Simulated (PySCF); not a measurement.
Species: CoF(CO)4, C4CoFO4 (singlet state).
SMILES: `[O+]#[C-]->[Co]([F])(<-[C-]#[O+])(<-[C-]#[O+])<-[C-]#[O+]`

The closed-shell ground state was solved at several levels (PySCF, density fitting, gas phase, non-relativistic). Geometry: PBE0-D3(BJ)/def2-SVP; no solvent, vibrations or thermal averaging.

```tsv
level	basis functions	total energy (Eh)	HOMO (eV)	LUMO (eV)	gap (eV)	dipole (D)
PBE/pcJ-1 (pcSseg-1 on Co)	288	-1935.1293	-6.25	-3.85	2.40	2.69
PBE/pcSseg-1 (pcSseg-2 on Co)	226	-1935.2622	-6.27	-3.85	2.42	2.62
PBE0/pcSseg-1 (pcSseg-2 on Co)	226	-1935.1574	-7.76	-2.07	5.69	3.20
B3LYP/def2-SVPD	229	-1935.4709	-7.60	-2.64	4.96	3.33
```

(1) What might B3LYP/pcSseg-1 (pcSseg-2 on Co) (226 basis functions) give for the same quantities?

(2) Over all these levels, which gives the widest orbital gap and which the narrowest?

(3) In the pcSseg-1 (pcSseg-2 on Co) basis, how does the gap go with the fixed share of exact exchange?

(4) How far do the dipole and the HOMO energy spread over the levels?

Results:

(1) Total energy -1936.0438 Eh, HOMO -7.49 eV, LUMO -2.43 eV, gap 5.06 eV, dipole 3.14 D.

(2) PBE0/pcSseg-1 (pcSseg-2 on Co) (global hybrid, 25 % exact exchange) has the widest, 5.69 eV, and PBE/pcJ-1 (pcSseg-1 on Co) (GGA) the narrowest, 2.40 eV. Functional and basis both differ between the two, so the spread mixes both effects.

(3) PBE (0 %) 2.42 eV; B3LYP (20 %) 5.06 eV; PBE0 (25 %) 5.69 eV. Each rise in the share widens the gap here.

(4) The dipole runs from 2.62 to 3.33 D (mean 3.00 D) and the HOMO from -7.76 to -6.25 eV.

Wall-clock times with 10 atoms in the input: B3LYP/pcSseg-1 Co:pcSseg-2 NMR shielding, 52 s; PBE0/pcSseg-1 Co:pcSseg-2 NMR shielding, 69 s; TDDFT B3LYP/def2-SVPD, 93 s; PBE/pcSseg-1 Co:pcSseg-2 NMR shielding, 2 min; PBE/pcJ-1 Co:pcSseg-1 indirect spin-spin coupling, 2.4 min. They ran on one thread of Arm Neoverse V1. This isn't a like-for-like benchmark. The hosts were shared, so the times are rough.
